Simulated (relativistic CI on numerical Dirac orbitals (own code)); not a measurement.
# Sensitivity of the levels of Es42+ to α and to the nuclear radius

These numbers are calculated, not measured: Dirac-Coulomb-Breit CI, separate exchange-only KLI orbitals for each configuration, derivatives by finite differences, unscaled Slater integrals, QED left out (own radial code, finite nucleus).

Configuration list (outside the closed core [Ar] 3d10): 4s2.4p6.4d10.4f11, 4s2.4p6.4d9.4f12, 4s2.4p6.4d10.4f10.5s, 4s2.4p6.4d8.4f13, 4s2.4p6.4d10.4f9.5s2, 4s2.4p5.4d10.4f12, 4s2.4p4.4d10.4f13, 4s.4p6.4d10.4f12. Levels of other configurations are missing.

With x = (α/α₀)² − 1 an excitation energy changes as ω = ω₀ + qx; K = 2q/ω₀ is the relative enhancement. Terms are leading LS components, so labels can repeat. The field-shift factor is F = δν/δ⟨r²⟩ for the transition from the lowest level.

Lowest level 4s2.4p6.4d10.4f11 4I°_15/2.

```
                     Level  ω₀ (cm⁻¹)  q (cm⁻¹)        K  F (GHz/fm²)
 4s2.4p6.4d10.4f11 2G°_9/2      39420     -2516   -0.128         0.92
4s2.4p6.4d10.4f11 2H°_11/2      54967      2122   0.0772         2.13
 4s2.4p6.4d10.4f11 2P°_3/2      63917    -845.6  -0.0265         2.01
 4s2.4p6.4d10.4f11 2D°_5/2     112064      7183    0.128         4.74
 4s2.4p6.4d10.4f11 2F°_7/2     137462     13090     0.19          6.6
4s2.4p6.4d10.4f11 4I°_13/2     139391    139000     1.99         23.3
 4s2.4p6.4d10.4f11 2H°_9/2     176104    140200     1.59         24.7
4s2.4p6.4d10.4f11 4G°_11/2     186792    138700     1.49           25
 4s2.4p6.4d10.4f11 4F°_7/2     190339    138400     1.45         24.9
 4s2.4p6.4d10.4f11 4S°_3/2     196007    140800     1.44         25.4
4s2.4p6.4d10.4f11 2K°_15/2     199207    130500     1.31         24.4
 4s2.4p6.4d10.4f11 4G°_9/2     214283    141600     1.32         26.2
 4s2.4p6.4d10.4f11 2D°_5/2     221938    134500     1.21         25.5
 4s2.4p6.4d10.4f11 2P°_1/2     231911    140300     1.21         26.6
4s2.4p6.4d10.4f11 2I°_13/2     239258    137100     1.15         26.6
4s2.4p6.4d10.4f11 2I°_11/2     247501    133000     1.07         26.3
 4s2.4p6.4d10.4f11 4D°_3/2     252866    143100     1.13         27.8
4s2.4p6.4d10.4f11 2L°_17/2     255413    130600     1.02         26.5
 4s2.4p6.4d10.4f11 4D°_7/2     256678    145500     1.13         28.2
 4s2.4p6.4d10.4f11 4G°_5/2     257223    145100     1.13         28.2
 4s2.4p6.4d10.4f11 2H°_9/2     294078    150200     1.02         30.2
4s2.4p6.4d10.4f11 4I°_11/2     301128    272700     1.81         46.8
 4s2.4p6.4d10.4f11 4I°_9/2     325191    272900     1.68         47.6
```

At this charge energies of transitions that change n are usually good to better than 1 %, and those within a shell (Δn = 0) to a few per cent.
